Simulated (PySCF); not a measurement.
## At⁺ (astatine, charge +1) across methods

[Xe] 4f14 5d10 6s2 6p4, high-spin 3P determinant. All numbers are calculated (PySCF 2.14, a scalar-relativistic core potential, in aug-cc-pVQZ-PP with one added diffuse shell each of s, p, d, f, g type with ECP60MDF (8s8p6d4f3g, 117 functions)).

```json
{"method": "LDA", "E (hartree)": "-261.7783", "mean ε 6s β (eV)": "-27.448", "mean ε 6p α (eV)": "-15.223", "mean ε 6p β (eV)": "-13.953", "Σ⟨r²⟩ (bohr²)": "57.37", "⟨S²⟩": "2.001"}
{"method": "M06-2X", "E (hartree)": "-262.0009", "mean ε 6s β (eV)": "-29.670", "mean ε 6p α (eV)": "-17.781", "mean ε 6p β (eV)": "-16.046", "Σ⟨r²⟩ (bohr²)": "56.84", "⟨S²⟩": "2.006"}
{"method": "r2SCAN", "E (hartree)": "-262.2234", "mean ε 6s β (eV)": "-27.154", "mean ε 6p α (eV)": "-15.560", "mean ε 6p β (eV)": "-14.007", "Σ⟨r²⟩ (bohr²)": "57.18", "⟨S²⟩": "2.005"}
{"method": "r2SCANh", "E (hartree)": "-262.2032", "mean ε 6s β (eV)": "-27.703", "mean ε 6p α (eV)": "-16.012", "mean ε 6p β (eV)": "-14.429", "Σ⟨r²⟩ (bohr²)": "57.17", "⟨S²⟩": "2.006"}
{"method": "UHF", "E (hartree)": "-261.03156", "mean ε 6s β (eV)": "-31.271", "mean ε 6p α (eV)": "-19.339", "mean ε 6p β (eV)": "-17.298", "Σ⟨r²⟩ (bohr²)": "57.74", "⟨S²⟩": "2.010"}
{"method": "PBE", "E (hartree)": "-262.1248", "mean ε 6s β (eV)": "-26.983", "mean ε 6p α (eV)": "-15.106", "mean ε 6p β (eV)": "-13.750", "Σ⟨r²⟩ (bohr²)": "57.37", "⟨S²⟩": "2.003"}
{"method": "PBE0", "E (hartree)": "-262.1138", "mean ε 6s β (eV)": "-28.381", "mean ε 6p α (eV)": "-16.375", "mean ε 6p β (eV)": "-14.881", "Σ⟨r²⟩ (bohr²)": "57.24", "⟨S²⟩": "2.004"}
{"method": "TPSSh", "E (hartree)": "-262.0294", "mean ε 6s β (eV)": "-27.523", "mean ε 6p α (eV)": "-15.691", "mean ε 6p β (eV)": "-14.269", "Σ⟨r²⟩ (bohr²)": "57.28", "⟨S²⟩": "2.003"}
```

Energies and moments cover only the electrons outside the core potential. Spin-orbit coupling is strong in this species (close to jj coupling), so the high-spin LS determinant is a model state, not a physical level.
